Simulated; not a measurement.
A nudged elastic band was laid between two geometries of a periodic cell of 20 atoms, Th₁₈HS (surface Th(111), adsorbate SH).

Theory: DFT PBEsol, scalar-relativistic, plane waves, PAW. Settings: cutoff 420 eV, k mesh 3x2x1, gaussian smearing 0.05 eV, no spin polarisation.

```json
{"movable images": "5", "climbing image": "yes", "spring": "5.0 eV/Å²", "optimiser": "lbfgs", "start path": "straight line", "force threshold": "0.05 eV/Å", "iteration limit": "41", "end points": "relaxed", "atoms held": "1 to 6"}
```

First end point:

```xyz
20
Lattice="7.1842 0.0000 0.0000 5.3882 9.3326 0.0000 0.0000 0.0000 18.8659" Properties=species:S:1:pos:R:3
Th 1.796 1.037 1.000
Th 5.388 1.037 1.000
Th 3.592 4.148 1.000
Th 7.184 4.148 1.000
Th 5.388 7.259 1.000
Th 8.980 7.259 1.000
Th -0.004 2.042 3.739
Th 3.577 2.060 3.745
Th 1.787 5.162 3.800
Th 5.386 5.159 3.758
Th 3.588 8.309 3.782
Th 7.173 8.278 3.762
Th 0.010 -0.037 6.587
Th 3.563 -0.055 6.569
Th 1.779 2.965 6.563
Th 5.385 2.999 6.431
Th 3.604 6.262 6.592
Th 7.153 6.287 6.629
S 8.976 5.077 8.474
H 9.032 5.092 9.844
```

Last end point:

Only the atoms that move by more than 0.05 Å are listed.
```
Th8 3.583 2.051 3.800
Th13 -0.004 -0.112 6.431
Th14 3.575 -0.146 6.563
Th15 1.765 3.176 6.629
Th16 5.400 3.151 6.592
Th17 3.563 6.166 6.569
Th18 7.194 6.185 6.587
S19 10.772 1.966 8.474
H20 10.828 1.981 9.844
```

What changes between the two ends?

Contacts lost: Th17–S19, Th18–S19. Contacts made: Th14–S19, Th16–S19. The atom that moves furthest is H20, by 3.59 Å; four of its nearest neighbours are S19 1.37, Th17 3.88, Th15 3.91, Th18 3.91 Å at the first end and S19 1.37, Th16 3.88, Th14 3.91, Th15 3.91 Å at the last.

What energy profile does the band end with?

The run ended unconverged. The highest image is number 4 of 0 to 6, 0.290 eV above the ends, which have the same energy within 2 meV. The band didn't meet its force threshold, so its energies are provisional: the largest band force was still 0.14 eV/Å, and over the last iterations the top stayed at 0.29 eV. Limits of this set-up: coarse k mesh, thin slab, slab without dipole correction, a typed lattice constant that wasn't relaxed here.

```csv
image,path coordinate (Å),energy (eV),Th17–S19 (Å),Th18–S19 (Å),Th14–S19 (Å)
0,0.00,0.000,2.87,2.86,4.61
1,1.05,0.139,2.82,3.15,4.86
2,2.12,0.205,2.83,4.18,4.80
3,3.21,0.144,2.96,4.62,4.47
4,4.31,0.290,3.55,5.07,3.91
5,5.27,0.090,4.38,5.64,3.02
6,6.22,0.000,4.61,5.73,2.85
```

The band took 41 iterations and roughly 2.3 core-hours.

Run time: 54 min on 4 threads of Intel(R) Xeon(R) Platinum 8488C (Sapphire Rapids), with other jobs on the host, peak memory 6.2 GiB.
